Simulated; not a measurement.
The numbers below are computed, except where a source is named.
Minus the highest occupied eigenvalue as an estimate of the ionisation energy, Es80+ to Es98+. The LB94 potential has the -1/r tail that LDA and GGA lack but no energy functional. Level of theory: scalar-relativistic Kohn-Sham, LB94 model potential, spin-polarised, spherical densities, finite nucleus; open shells are filled with parallel spins first (spin-orbit coupling, left out, can overturn this in heavy ions); Fermi nuclear charge, rms radius 5.85 fm (estimated from 0.836 A^(1/3) + 0.57 fm) (a radial shooting solver on a logarithmic mesh with Libxc functionals).

species  configuration     HOMO  -e(HOMO) (eV)  <r> (bohr)  IE, NIST (eV)    kind
Es80+         [Ar] 3d1    3d up        10824.8       0.116          11010  theory
Es81+             [Ar]       3p        11948.3       0.129          11570  theory
Es82+     [Ne] 3s2 3p5  3p down        12128.1       0.128          11740  theory
Es83+     [Ne] 3s2 3p4  3p down        12308.4       0.128          11930  theory
Es84+     [Ne] 3s2 3p3    3p up        12515.8       0.128          12110  theory
Es85+     [Ne] 3s2 3p2    3p up        12698.6       0.127          13810  theory
Es86+     [Ne] 3s2 3p1    3p up        12881.9       0.127          14030  theory
Es87+         [Ne] 3s2       3s        14540.0       0.123          14460  theory
Es88+         [Ne] 3s1    3s up        14738.1       0.123          14700  theory
Es89+             [Ne]       2p          31028      0.0479          29700  theory
Es90+     [He] 2s2 2p5  2p down          31509      0.0477          30100  theory
Es91+     [He] 2s2 2p4  2p down          31988      0.0474          30700  theory
Es92+     [He] 2s2 2p3    2p up          32578      0.0472          31100  theory
Es93+     [He] 2s2 2p2    2p up          33070      0.0469          37400  theory
Es94+     [He] 2s2 2p1    2p up          33559      0.0467          38100  theory
Es95+         [He] 2s2       2s          39070      0.0495          38900  theory
Es96+         [He] 2s1    2s up          39574      0.0493          39451  theory
Es97+             [He]       1s         154899      0.0121         154344  theory
Es98+              1s1    1s up         157064      0.0121         156927  theory

Reference values: NIST Atomic Spectra Database (exp. = measured, semi-emp. = semi-empirical, theory = theoretical value adopted there). Open shells are spherical and high-spin; term and fine-structure splittings are not resolved. Spin-orbit splitting is averaged out at the scalar-relativistic level.

Time and hardware: 19 timed runs behind this needed 0.05 to 0.19 s of wall time each (median 0.11 s), on one thread (processor not recorded).
